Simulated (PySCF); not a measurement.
Mean polarisability (bohr³) of eight compounds of closed-shell metals: PBE beside B3LYP, computed with PySCF for isolated molecules in the bases named; differences from unrounded values. The eight are the first of their class met in an unordered collection, after screening for sound electronic states; none was chosen by its value. Each molecule has one DFT geometry for both levels.

| molecule | basis | B3LYP | PBE | difference |
|---|---|---|---|---|
| C2H6BrNZn, SMILES [Br][Zn][N](C)C | def2-TZVP | 80.1 | 83.9 | 3.8 |
| Al(Cl)2(Me)(NH3) (CH₆AlCl₂N), SMILES N.[CH3][Al]([Cl])[Cl] (of its parts, which are bonded in the computed structure), neutral, multiplicity 1 | def2-TZVP | 69.7 | 72.2 | 2.5 |
| BrHSeZn, SMILES [SeH][Zn][Br] | def2-TZVPD | 80.6 | 82.9 | 2.4 |
| Al(Cl)(F)(NHMe) (CH4AlClFN), SMILES [F][Al]([Cl])[NH]C | def2-TZVP | 53.9 | 56.5 | 2.6 |
| Al(Cl)2(SeH) (AlCl2HSe), SMILES [Cl][Al]([Cl])[SeH] | def2-TZVP | 74.1 | 76.5 | 2.4 |
| Al(Cl)2(OH)(NH3) (AlCl₂H₄NO), SMILES N.[Cl][Al]([Cl])[OH] (of its parts, which are bonded in the computed structure), neutral, multiplicity 1 | def2-TZVP | 58.6 | 61.1 | 2.5 |
| Al(F)(OH)2(OH2) (AlFH₄O₃), SMILES O.[Al]([OH])([OH])[F] (of its parts, which are bonded in the computed structure), neutral, multiplicity 1 | def2-TZVP | 34.4 | 36.8 | 2.3 |
| BrH3SiZn, SMILES [SiH3][Zn][Br] | def2-TZVPD | 84.5 | 87.5 | 3.0 |

PBE lies below B3LYP in 0 and above it in 8 of the eight; the mean signed difference is 2.7 and the largest 3.8 bohr³.
